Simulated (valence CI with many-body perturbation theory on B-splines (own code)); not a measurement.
## Level structure of Rf83+

Level of theory: relativistic CI+MBPT: three valence electrons over a frozen Dirac-Fock core [Ar], a basis of 7 s, 7 p, 8 d, 6 f, 4 g, 1 h functions for each j, with the one-electron correlation potential Σ1 (screened to all orders), the two-electron term Σ2, the three-electron term Σ3, Breit, model QED; selected single and double excitations, second order for the rest, scaled by the run's own slope (own B-spline code, finite nucleus).

No measured spectrum was set against this ion. As an estimate, large intervals hold to a few tenths of a per cent, small ones and those within an open d or f shell to about a per cent. The list stops below the first excitations out of the core. Only levels of the ground parity were solved; by the run's estimate the other parity begins above the list, which can be wrong where configurations are misplaced.

Levels 1 to 6 of 6, with energies above the lowest level, (3d3/2^3) J=3/2. "Leading %" is the weight of the configuration and term that name the level; weights of strongly mixed levels are sums over their largest components and can fall short, so below about 35 % the name and the second component can differ from the true leading terms, or belong to a minority configuration. In the jj column 3d3/2^4 stands for four electrons in 3d with j = 3/2. Lifetimes count E1, E2, E3, M1 and M2 decay at the calculated energies, and are blank where another channel may lead or the interval is too uncertain; long ones can be off by a factor of two.

| No. | Configuration | Term | J | E (eV) | Leading % | Lifetime | Leading jj |
| --- | --- | --- | --- | --- | --- | --- | --- |
| 1 | 3d3 | 2D | 3/2 | 0.00 | 44 |  | 3d3/2^3 (100 %) |
| 2 | 3d3 | 4F | 5/2 | 349.70 | 77 | 2.19 ns | 3d3/2^2 3d5/2 (100 %) |
| 3 | 3d3 | 4P | 3/2 | 358.85 | 38 | 2.82 ns | 3d3/2^2 3d5/2 (100 %) |
| 4 | 3d3 | 2H | 9/2 | 361.49 | 51 |  | 3d3/2^2 3d5/2 (100 %) |
| 5 | 3d3 | 2G | 7/2 | 364.25 | 51 | 3.83 μs | 3d3/2^2 3d5/2 (100 %) |
| 6 | 3d3 | 4P | 1/2 | 367.01 | 55 | 7.75 ns | 3d3/2^2 3d5/2 (100 %) |

The ionisation energy to 3d2 3F_2 of the next ion comes out as 11966 eV (NIST: 11960 ± 190 eV (theoretical)). All 6 levels together are meant to be complete up to 369.05 eV.

The calculation behind this took 17 s of wall time on one thread of Arm Neoverse V1. The host was shared with other jobs, which can slow a run.
